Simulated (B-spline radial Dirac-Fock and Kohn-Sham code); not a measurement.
## X-ray scattering factor of Rf⁶⁴⁺

System: rutherfordium as Rf⁶⁴⁺, configuration [Kr] 4d4 (predicted ground configuration).

The computed values come from a B-spline atomic structure program: Dirac-Fock orbitals of the configuration average with a finite nucleus. f₀ is the Fourier transform of the spherical electron density, S the Waller-Hartree incoherent function, and s = sin θ/λ. The electron scattering factor follows from the Mott-Bethe formula f_e = 0.023934 Å⁻¹·(Z − f₀)/s².

```csv
s (Å⁻¹),f₀,S,f_e (Å)
0,40.000,0.000,–
0.03,39.992,0.007,1702.188
0.04,39.986,0.013,957.575
0.05,39.978,0.020,612.925
0.07,39.956,0.040,312.822
0.09,39.927,0.066,189.323
0.11,39.892,0.098,126.807
0.14,39.825,0.158,78.366
0.17,39.742,0.233,53.216
0.22,39.570,0.388,31.861
0.27,39.355,0.579,21.224
0.34,38.985,0.907,13.461
0.43,38.398,1.420,8.492
0.55,37.436,2.243,5.267
0.69,36.090,3.358,3.414
0.87,34.090,4.948,2.211
1.1,31.269,7.078,1.439
1.38,27.749,9.615,0.958
1.75,23.475,12.690,0.629
2.2,19.348,15.958,0.419
2.78,15.695,19.422,0.273
3.51,12.601,22.721,0.178
4.43,9.594,25.868,0.115
```

f₀ starts at the number of electrons, 40, and has fallen to half at s ≈ 2.13 Å⁻¹. The sum of ⟨r²⟩ over the electrons is 1.217 bohr². For an ion f_e diverges as s goes to zero, because of the net charge.
